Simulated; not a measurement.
Reactions of CH$_{9}$GaSi$_{2}$ (`[SiH3][SiH2][CH2][GaH2]`).

Calculated with an electronic-structure code (gas phase, PBE0-D4/def2-TZVP geometries, no zero-point term in ΔE). CCSD(T)/CBS adds triple-zeta CCSD(T) − MP2 to the extrapolated MP2 energy (def2 sets, frozen cores). This one scheme is used for every species. Elements past krypton have def2 core potentials. For Ga, Sn outer-core shells are correlated without core-valence functions, which leaves a few kJ/mol of doubt a bond. Scalar relativity is left out up to krypton. One conformer a species, not always the lowest.

(1) Order these by ΔE at CCSD(T)/CBS, lowest first. (Estimate.)
A. `[SiH3][SiH2][CH2][GaH2]` + H₂ → `[CH3][GaH2]` + `[SiH3][SiH3]`
B. `[SiH3][SiH2][CH2][GaH2]` + H–F → `F[SiH2][SiH3]` + `[CH3][GaH2]`
C. `[SiH3][SiH2][CH2][GaH2]` + `[OH][SnH3]` → `[SiH3][SiH2][O][SnH3]` + `[CH3][GaH2]`
D. `[SiH3][SiH2][CH2][GaH2]` + `CBBC` → `CBB(C)[SiH3]` + `[SiH3][CH2][GaH2]`
E. `[SiH3][SiH2][CH2][GaH2]` + `OBO` → `OBO[SiH2][SiH3]` + `[CH3][GaH2]`
F. `[SiH3][SiH2][CH2][GaH2]` + `BNC` → `BN(C)[SiH2][SiH3]` + `[CH3][GaH2]`

Largest T1 diagnostic: 0.014, for `[SiH3][SiH2][O][SnH3]`.

Results:

(1) B (-25.0 kcal/mol), C (-21.4 kcal/mol), E (-16.4 kcal/mol), F (-5.5 kcal/mol), A (-1.9 kcal/mol), D (+2.2 kcal/mol).

Wall times of runs on species here (2 to 15 atoms): PBE0-D4/def2-TZVP relaxation (15 runs), 0.15 to 78 s each; PBE0-D4/def2-TZVP vibrational analysis (11 runs), 0.15 s to 4.5 min each. They ran on 2 to 4 threads of various AMD EPYC, Arm Neoverse and Intel Xeon processors (where recorded). Some hosts were shared, and the program was a development build.
